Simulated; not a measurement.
All-electron atom: Rf11+ in [Rn] 5f7. Calculated with a radial shooting solver on a logarithmic mesh with Libxc functionals: scalar-relativistic Kohn-Sham, r2SCAN, spin-polarised, spherical densities, finite nucleus; open shells are filled with parallel spins first (spin-orbit coupling, left out, can overturn this in heavy ions); meta-GGA in the generalised Kohn-Sham scheme; Fermi nuclear charge, rms radius 5.95 fm (estimated from 0.836 A^(1/3) + 0.57 fm).

Unscreened Slater integrals over Kohn-Sham orbitals (eV). They are taken over the spin-up orbitals.

integral    value
F0(6p,6p)  20.256
F2(6p,6p)  11.185
F0(6p,5f)  23.285
F2(6p,5f)  9.9648
G2(6p,5f)  4.7893
G4(6p,5f)  3.9083
F0(6p,6s)  21.632
G1(6p,6s)  13.504
F0(6p,5d)  24.169
F2(6p,5d)  8.8943
G1(6p,5d)  2.5049
G3(6p,5d)  2.5115
F0(5f,5f)  30.650
F2(5f,5f)  15.835
F4(5f,5f)  10.629
F6(5f,5f)  7.9247
F0(5f,6s)  25.991
G3(5f,6s)  6.7958
F0(5f,5d)  33.153
F2(5f,5d)  16.944
F4(5f,5d)  11.362
G1(5f,5d)  20.970
G3(5f,5d)  13.232
G5(5f,5d)  9.5589
F0(6s,6s)  23.545
F0(6s,5d)  27.266
G2(6s,5d)  4.8051
F0(5d,5d)  36.489
F2(5d,5d)  19.361
F4(5d,5d)  13.294

Derived for the open shells (J is the average intra-shell exchange parameter used in DFT+U). 5f: F4/F2 = 0.671, F6/F2 = 0.500, J = (286 F2 + 195 F4 + 250 F6)/6435 = 1.334 eV.

Cost: the run behind this took 0.3 s of wall time on one thread (processor not recorded).
